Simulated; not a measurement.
Calculated with an electronic-structure code (gas phase, PBE0-D4/def2-TZVP geometries, no zero-point term in ΔE). CBS: MP2 limit from def2 TZ/QZ plus the TZ coupled-cluster correction, frozen cores. DFT in def2-TZVPP. B3LYP here is the variant with VWN-RPA as its local correlation; programs differ in this. One conformer a species, not always the lowest.

`OC(F)B([SiH3])Cl` + `NC(N)O` → `NC(O)N[SiH3]` + `OC(F)BCl`  (cleavage of the Si–B bond)

```
           species  B3LYP-D4 energy (Eh)
`OC(F)B([SiH3])Cl`            -990.92093
          `NC(N)O`            -226.55391
    `NC(O)N[SiH3]`            -517.30306
        `OC(F)BCl`            -700.19460
```

Q: Work out ΔE.

A: ΔE = (-517.30306) + (-700.19460) − (-990.92093) − (-226.55391) = -0.02282 Eh = -59.9 kJ/mol. CCSD(T)/CBS gives -59.6 kJ/mol.

Largest T1 diagnostic among the species: 0.014.

From PBE to PBE0 (25 % exact exchange), in def2-TZVPP and without D4, ΔE moves by −6.4 kJ/mol. In def2-TZVPP, CCSD(T) changes the Hartree–Fock value by +16.4 kJ/mol (the triples alone add +2.2 kJ/mol) and MP2 changes it by +9.7 kJ/mol.

Wall times of runs on species here (8 to 13 atoms): PBE0-D4/def2-TZVPP single point (4 runs), 2.1 to 4.9 s each; CCSD(T)/def2-TZVPP single point (4 runs), 63 s to 6.3 min each. They ran on 2 to 4 threads of various AMD EPYC and Arm Neoverse processors. The hosts were shared, so the times are rough. The program was a development build.
